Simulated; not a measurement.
Reactions of `FC[B](Cl)[GaH2]`.

Calculated with an electronic-structure code (gas phase, PBE0-D4/def2-TZVP geometries, no zero-point term in ΔE). CCSD(T)/CBS is the MP2 limit (def2-TZVPP, def2-QZVPP) plus CCSD(T) − MP2 in def2-TZVPP, frozen cores. This one scheme is used for every species, atoms too. DFT in def2-TZVPP. B3LYP here is the variant with VWN-RPA as its local correlation; programs differ in this. Open shells (•) are unrestricted, without spin–orbit coupling. Spin–orbit coupling would lower the free atoms: a little for B, C, Cl, F; clearly for Ga. Elements past krypton have def2 core potentials. Bonds to Ga, Sb are less sure, by a few kJ/mol each and by 10 to 20 or more in all where they break to atoms, as the def2 sets lack core-valence functions. Scalar relativity is left out up to krypton. One conformer a species, not always the lowest.

| reaction | B3LYP-D4 (eV) | ωB97X-V (eV) | B97M-V (eV) | CCSD(T)/CBS(def2) (eV) |
| --- | --- | --- | --- | --- |
| `FC[B](Cl)[GaH2]` + `CC(C)C` → `C[CH](C)[GaH2]` + `CB(Cl)CF` | -0.30 | -0.29 | -0.31 | -0.31 |
| `FC[B](Cl)[GaH2]` → `Cl[BH][GaH2]` + `[CH]F` | 4.28 | 4.32 | 4.33 | 4.25 |
| `FC[B](Cl)[GaH2]` + `CNC` → `C[N](C)[GaH2]` + `FCBCl` | -0.65 | -0.62 | -0.64 | -0.67 |
| `FC[B](Cl)[GaH2]` + `C1CO1` → `FCC1CO1` + `Cl[BH][GaH2]` | 0.34 | 0.29 | 0.34 | 0.29 |
| `FC[B](Cl)[GaH2]` + `C[SiH](C)C` → `C[Si](C)(C)[GaH2]` + `FCBCl` | -0.11 | -0.07 | -0.08 | -0.08 |
| `FC[B](Cl)[GaH2]` + H₂ → `Cl[BH][GaH2]` + `CF` | -0.06 | -0.08 | -0.06 | -0.09 |
| `FC[B](Cl)[GaH2]` + H₂O → `O[B](Cl)[GaH2]` + `CF` | -1.42 | -1.39 | -1.42 | -1.36 |
| `FC[B](Cl)[GaH2]` + `[CH3][SbH][OH]` → `[CH3][Sb]([OH])[GaH2]` + `FCBCl` | -0.60 | -0.52 | -0.45 | -0.55 |
| `FC[B](Cl)[GaH2]` + CH₄ → `CB(Cl)CF` + `[GaH3]` | -0.11 | -0.17 | -0.25 | -0.09 |
| `FC[B](Cl)[GaH2]` → B• + C• + Cl• + F• + Ga• + 4 H• | 29.90 | 30.24 | 30.41 | 30.01 |

Largest T1 diagnostic: 0.018, for `[CH]F`.

Wall-clock times of runs on species here (2 to 16 atoms): PBE0-D4/def2-TZVPP single point (21 runs), 0.05 to 9.5 s each on 2 to 4 threads, plus one NVIDIA H100 GPU for one of the runs; PBE0-D4/def2-TZVP vibrational analysis (20 runs), 0.15 s to 5.1 min each on 2 to 4 threads. They ran on various Arm Neoverse and Intel Xeon processors (where recorded). Some hosts and some GPUs were shared, so the times are rough. The program was a development build.
